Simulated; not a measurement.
Ga3N3⁺. Charge 1, multiplicity 2. Geometry PBE-D4/def2-SVP, basis def2-TZVP.

| atom | x (Å) | y (Å) | z (Å) |
| --- | --- | --- | --- |
| Ga1 | 0.1722 | -1.1641 | -1.0064 |
| Ga2 | -1.3046 | 0.1252 | 0.7462 |
| Ga3 | 1.1139 | 1.0403 | 0.2719 |
| N4 | -1.5106 | -1.3792 | -0.3452 |
| N5 | -0.2581 | 1.5495 | 1.3549 |
| N6 | 1.7871 | -0.1717 | -1.0213 |

```json
{"run": "A", "HOMO (eV)": "-11.03", "LUMO (eV)": "-10.53"}
{"run": "B", "HOMO (eV)": "-11.65", "LUMO (eV)": "-10.16"}
{"run": "C", "HOMO (eV)": "-10.93", "LUMO (eV)": "-10.86"}
{"run": "D", "HOMO (eV)": "-13.71", "LUMO (eV)": "-5.82"}
{"run": "E", "HOMO (eV)": "-11.79", "LUMO (eV)": "-9.79"}
```

B3LYP takes the VWN-RPA correlation. HOMO above LUMO, or a gap near zero within one spin, warns that the state may not be the lowest or that an electron is smeared out. The structure comes from a short search, and lower isomers may exist.

HOMO and LUMO are taken over both spins.

Problem. The runs used B3LYP, HF, PBE, PBE0, r2SCAN. Estimate which is which.

Solution. A r2SCAN (0 % exact exchange); B B3LYP (20 % exact exchange); C PBE (0 % exact exchange); D HF (100 % exact exchange); E PBE0 (25 % exact exchange). Exact exchange lowers occupied and raises empty levels; among semilocal functionals meta-GGAs tend to open the gap a little, and such runs are hard to tell apart. The gap grows from 0.07 eV (PBE) to 7.89 eV (HF). At PBE-D4/def2-TZVP the gap within one spin of the charge 1 doublet nearly closes, so an electron or hole may be smeared out by delocalisation error. At HF/def2-TZVP the charge 1 doublet is spin-contaminated (final ⟨S²⟩ up to 0.99, 0.75 for a pure state).

Run times: 5 timed runs behind this (inputs of 6 atoms) took 7.5 to 37 s of wall time each (median 27 s), on 4 threads of Arm Neoverse V2. For example: PBE-D4/def2-TZVP single point, 7.5 s. Launch command: `dft run in.yaml --threads 4 --pin off --events-out ev --progress --plain --max-ram 8704MiB`. The hosts were shared, and the program was a development build.
